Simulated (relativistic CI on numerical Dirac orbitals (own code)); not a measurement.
Method of calculation: Dirac-Coulomb-Breit CI, orbitals from a KLI potential per configuration, model QED (radiative potential, 1s self-energy scaled to tabulated hydrogen-like ionisation energies), unscaled Slater integrals (own radial code, finite nucleus).

The strongest absorption lines from the ground level of an ion, among the configurations computed and to levels below about 1390 eV (vacuum wavelength in nm, gf): 0.94468 (0.73), 0.94473 (1.5), 0.94757 (0.76), 2.3985 (4.7), 2.4300 (7.7), 2.4318 (5.2), 3.0351 (1), 3.0357 (1.3).

Which ion is it?
A. Db60+
B. Ds65+
C. Db62+
D. Fm55+

A. Db60+ has 45 electrons and the ground level 4s2.4p6.4d9 2D_5/2; the strongest line goes to 4s2.4p6.4d8.4f 2F°_7/2. The pattern of lines fixes the number of electrons, and along that sequence the line energies rise steadily with the charge (about as its square where n changes within one kind of shell, about linearly where n is kept but much faster in heavy ions where fine structure, which grows about as Z⁴, sets the gap, and irregularly where shells cross), which fixes Z. Configurations outside the model, such as inner-shell arrays, can give stronger lines. At this charge energies of transitions that change n are usually good to better than 1 %, and those within a shell (Δn = 0) to a few per cent.

LS names give the leading component of a level, which can be under half, so a name can repeat, a term be missing and a line seem to break the LS rules.

Time and hardware: the run behind this took 1.4 s (wall time) on one thread of Intel Xeon 6975P-C (Granite Rapids). The host was shared with other jobs, which can slow a run.
